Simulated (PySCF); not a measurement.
Isomers of C4H8SSi, one GFN2-xTB conformer each. Single-point energies are computed at PBE0/pcSseg-1 (PySCF, gas phase, no added dispersion term), electronic only.

Question: Rank them by PBE0/pcSseg-1 energy, lowest first (kJ/mol).
A. `[SiH3:1][S:2][C:3]1=[CH:4][CH2:5][CH2:6]1` with Si1–S2–C3–C4 0°
B. `[CH:1]#[C:2][SiH2:3][S:4][CH2:5][CH3:6]` with C2–Si3–S4–C5 46°, Si3–S4–C5–C6 74°
C. `[CH3:1][C:2]#[C:3][SiH2:4][S:5][CH3:6]` with C3–Si4–S5–C6 -56°

Answer: C (0.0), A (22.9), B (31.2).

Neighbours about 10 kJ/mol apart or less ([SiH3]SC1=CCC1 and C#C[SiH2]SCC) can change places with a better method, another conformer or zero-point energy. GFN2-xTB itself gives, in the same order: 54.5, 0.0, 85.3. GFN2-xTB puts [SiH3]SC1=CCC1 lowest instead; measured from each level's own lowest isomer, the values differ by up to 54.5 kJ/mol (CC#C[SiH2]SC: 54.5 against 0.0).

Question: Which frontier levels, dipoles and rotational constants go with these structures?

Answer: 
```json
{"SMILES": "CC#C[SiH2]SC", "HOMO (eV, PBE0/pcSseg-1)": "-6.69", "LUMO (eV)": "-0.24", "dipole (D)": "2.91", "A, B, C (MHz)": "3917, 1113, 935.4"}
{"SMILES": "[SiH3]SC1=CCC1", "HOMO (eV, PBE0/pcSseg-1)": "-6.33", "LUMO (eV)": "0.15", "dipole (D)": "1.32", "A, B, C (MHz)": "5515, 1368, 1126"}
{"SMILES": "C#C[SiH2]SCC", "HOMO (eV, PBE0/pcSseg-1)": "-6.87", "LUMO (eV)": "-0.51", "dipole (D)": "1.99", "A, B, C (MHz)": "2932, 1600, 1270"}
```

Timing: 3 timed runs behind this (PBE0/pcSseg-1 NMR shielding; inputs of 14 atoms) took 17 to 52 s of wall time each, on one thread of Arm Neoverse V1 or Intel Xeon Platinum 8488C (where recorded). Some hosts were shared with other jobs, which can slow a run.
